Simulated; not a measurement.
Question: The mean radii <r> (bohr) of the occupied orbitals of an atom or ion are listed with their occupations. All-electron calculation, scalar-relativistic Kohn-Sham, r2SCAN, spin-polarised, spherical densities, finite nucleus; meta-GGA in the generalised Kohn-Sham scheme; Fermi nuclear charge, rms radius of each element as measured or else 0.836 A^(1/3) + 0.57 fm. Program: a radial shooting solver on a logarithmic mesh with Libxc functionals.

| orbital | occ. | <r> |
|---|---|---|
| 1s down | 1 | 0.01200 |
| 1s up | 1 | 0.01200 |
| 2s up | 1 | 0.05031 |
| 2s down | 1 | 0.05031 |
| 2p up | 3 | 0.04811 |
| 2p down | 3 | 0.04811 |
| 3s up | 1 | 0.1301 |
| 3s down | 1 | 0.1300 |
| 3p up | 3 | 0.1363 |
| 3p down | 3 | 0.1363 |
| 3d up | 5 | 0.1247 |
| 3d down | 5 | 0.1247 |
| 4s up | 1 | 0.2792 |
| 4s down | 1 | 0.2793 |
| 4p up | 3 | 0.3043 |
| 4p down | 3 | 0.3043 |
| 4d up | 5 | 0.3146 |
| 4d down | 5 | 0.3146 |
| 4f up | 7 | 0.3047 |
| 4f down | 7 | 0.3046 |
| 5s up | 1 | 0.5688 |
| 5s down | 1 | 0.5671 |
| 5p up | 3 | 0.6433 |
| 5p down | 3 | 0.6414 |
| 5d up | 5 | 0.7383 |
| 5d down | 5 | 0.7372 |
| 6s up | 1 | 1.205 |
| 6s down | 1 | 1.219 |
| 6p up | 3 | 1.452 |
| 6p down | 3 | 1.473 |
| 5f up | 7 | 0.9837 |
| 5f down | 2 | 0.9993 |

Name the element and its charge. Open shells, if any, are filled with parallel spins first.

Answer: Z = 100, fermium, charge +5: Fm5+ in [Rn] 5f9. The 1s radius gives Z: for a bare nucleus <r> = (2 gamma + 1)/(2Z) with gamma = sqrt(1 - (Z/c)^2), 0.01184 bohr for Z = 100, and screening makes it slightly larger (0.01200 here). The occupations add up to 95, and the charge is Z minus that.

Timing: the run behind this needed 0.33 s (wall time) on one thread (processor not recorded).
